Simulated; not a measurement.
Species: Mc. Configuration: [Rn] 5f14 6d10 7s2 7p3 (a chosen configuration; the ground configuration is not known). Calculated with a radial shooting solver on a logarithmic mesh with Libxc functionals: scalar-relativistic Kohn-Sham, PBE, spin-polarised, spherical densities, point nucleus; open shells are filled with parallel spins first (spin-orbit coupling, left out, can overturn this in heavy ions).

Local quantities along the radius. ELF = 1/(1 + alpha^2) is the electron localisation function; alpha = (tau - tau_W)/tau_unif compares the Pauli kinetic energy density with that of the uniform gas (summed over spins); -r V(r) is the screened charge that the Kohn-Sham potential of spin up presents (atomic units); r v_xc is r times the local exchange-correlation potential of spin up (hartree bohr); s = |grad rho|/(2 (3 pi^2)^(1/3) rho^(4/3)) is the reduced gradient. tau is taken from the large components.

| r (bohr) | ELF | alpha | -r V(r) | r v_xc | s |
|---|---|---|---|---|---|
| 0.0007058 | 1.000 | 0.01193 | 114.4 | -0.2013 | 1.154 |
| 0.0009719 | 1.000 | 0.01611 | 114.1 | -0.2283 | 1.002 |
| 0.001349 | 0.999 | 0.02292 | 113.7 | -0.2631 | 0.8895 |
| 0.001858 | 0.999 | 0.03431 | 113.2 | -0.3035 | 0.8170 |
| 0.002559 | 0.997 | 0.05548 | 112.5 | -0.3488 | 0.7783 |
| 0.003524 | 0.990 | 0.09910 | 111.7 | -0.3954 | 0.7715 |
| 0.004853 | 0.962 | 0.1993 | 110.5 | -0.4380 | 0.7924 |
| 0.006683 | 0.834 | 0.4461 | 109.0 | -0.4710 | 0.8190 |
| 0.009277 | 0.504 | 0.9921 | 106.9 | -0.4941 | 0.7662 |
| 0.01278 | 0.329 | 1.427 | 104.3 | -0.5215 | 0.5272 |
| 0.01759 | 0.491 | 1.019 | 101.1 | -0.6314 | 0.3054 |
| 0.02423 | 0.729 | 0.6094 | 97.04 | -0.7848 | 0.3176 |
| 0.03337 | 0.715 | 0.6309 | 92.00 | -0.8741 | 0.4406 |
| 0.04595 | 0.415 | 1.187 | 85.87 | -0.8777 | 0.4514 |
| 0.06328 | 0.433 | 1.145 | 78.67 | -0.9903 | 0.2101 |
| 0.08784 | 0.692 | 0.6676 | 70.22 | -1.224 | 0.2773 |
| 0.121 | 0.465 | 1.073 | 61.00 | -1.210 | 0.4118 |
| 0.1666 | 0.444 | 1.120 | 51.25 | -1.309 | 0.1699 |
| 0.2294 | 0.699 | 0.6570 | 41.48 | -1.538 | 0.3199 |
| 0.3159 | 0.354 | 1.350 | 32.21 | -1.313 | 0.4905 |
| 0.4351 | 0.536 | 0.9305 | 23.83 | -1.449 | 0.1947 |
| 0.604 | 0.590 | 0.8335 | 16.25 | -1.522 | 0.4032 |
| 0.8318 | 0.434 | 1.141 | 10.51 | -1.362 | 0.4580 |
| 1.145 | 0.557 | 0.8916 | 6.460 | -1.319 | 0.4782 |
| 1.577 | 0.520 | 0.9603 | 3.759 | -1.193 | 0.6491 |
| 2.172 | 0.465 | 1.073 | 2.202 | -1.070 | 0.8496 |
| 2.992 | 0.563 | 0.8803 | 1.391 | -0.9772 | 1.060 |
| 4.153 | 0.593 | 0.8282 | 0.8657 | -0.7622 | 1.633 |
| 5.719 | 0.305 | 1.511 | 0.5465 | -0.5308 | 3.226 |
| 7.876 | 0.034 | 5.328 | 0.3982 | -0.3971 | 8.469 |
| 10.85 | 0.001 | 41.20 | 0.1617 | -0.1617 | 32.59 |

On this mesh the ELF has minima near r = 0.013, 0.054, 0.14, 0.37, 0.83, 2.2 bohr, which separate the shells, and maxima near 0.028 (0.76), 0.088 (0.69), 0.23 (0.70), 0.51 (0.65), 1.3 (0.56), 3.5 (0.61).

Self-consistent cycle (total energy in hartree, residual of the potential): 1: -50660.43554, 2e+01; 2: -50663.16283, 1e+01; 3: -50658.87778, 2e+00; 4: -50657.73283, 2e-01; 5: -50657.74165, 2e-02; 6: -50657.75217, 3e-03; 7: -50657.75273, 5e-04; 8: -50657.75282, 3e-04; 9: -50657.75282, 1e-04; 10: -50657.75282, 2e-05; 11: -50657.75282, 1e-06; 12: -50657.75282, 8e-08; 13: -50657.75282, 5e-08; 14: -50657.75282, 2e-09.

Time and hardware: the calculation behind this needed 0.47 s (wall time) on one thread of Intel Xeon Platinum 8375C. The host was shared with other jobs, which can slow a run.
